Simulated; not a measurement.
Reactions of toluene, C$_{7}$H$_{8}$.

Computed with an electronic-structure code on PBE0-D4/def2-TZVP structures; ΔE is electronic, products minus reactants. CCSD(T)/CBS is the MP2 limit (def2-TZVPP, def2-QZVPP) plus CCSD(T) − MP2 in def2-TZVPP, frozen cores. This one scheme is used for every species, atoms too. Functionals use def2-TZVPP. B3LYP here is the variant with VWN-RPA as its local correlation; programs differ in this. No spin–orbit coupling; open shells (•) take unrestricted orbitals. Spin–orbit coupling would lower the free atoms: a little for C. def2 core potentials past Kr. Bonds to Sn are less sure, by a few kJ/mol each and by 10 to 20 or more in all where they break to atoms, as the def2 sets lack core-valence functions. One conformer a species, not always the lowest.

```csv
reaction,ωB97X-V (kJ/mol),B3LYP-D4 (kJ/mol)
`Cc1ccccc1` → 7 C• + 8 H•,6964,6986
`Cc1ccccc1` + `[SnH3][c]1ccccc1` → `c1cc[c]([SnH2][c]2ccccc2)cc1` + CH₄,-19,-25
`Cc1ccccc1` → `[CH2]` (triplet) + `c1ccccc1`,455,437
`Cc1ccccc1` + `BO[SiH2]S` → `BO[SiH2]SC` + `c1ccccc1`,21,20
`Cc1ccccc1` → `C1[C@H]2[C@@H]3[C@H]2[C@@H]2[C@H]1[C@H]32`,252,335
`Cc1ccccc1` + `[OH][Sn][OH]` → `C[O][Sn][OH]` + `c1ccccc1`,64,61
`Cc1ccccc1` → `CC=C1C=CC=C1`,142,143
`Cc1ccccc1` → `C1=C[C@H]2C=C[C@@H]1C2`,192,234
`Cc1ccccc1` + H₂O → `Oc1ccccc1` + CH₄,13,13
```

Give the CCSD(T)/CBS values in the same order. (Best estimate.)

Computed: 6947, -33, 444, 21, 286, 70, 134, 189, 27 kJ/mol.

Largest T1 diagnostic: 0.018, for `[OH][Sn][OH]`.

Wall times of runs on species here (3 to 25 atoms): PBE0-D4/def2-TZVPP single point (15 runs), 0.2 to 28 s each on 2 to 11 threads, plus one NVIDIA H100 GPU for 7 of the runs; PBE0-D4/def2-TZVP vibrational analysis (12 runs), 0.8 s to 3.8 min each on 2 threads, plus one NVIDIA H100 GPU for 6 of the runs. They ran on various AMD EPYC, Arm Neoverse and Intel Xeon processors (where recorded). Some hosts and some GPUs were shared, so the times are rough. The program was a development build.
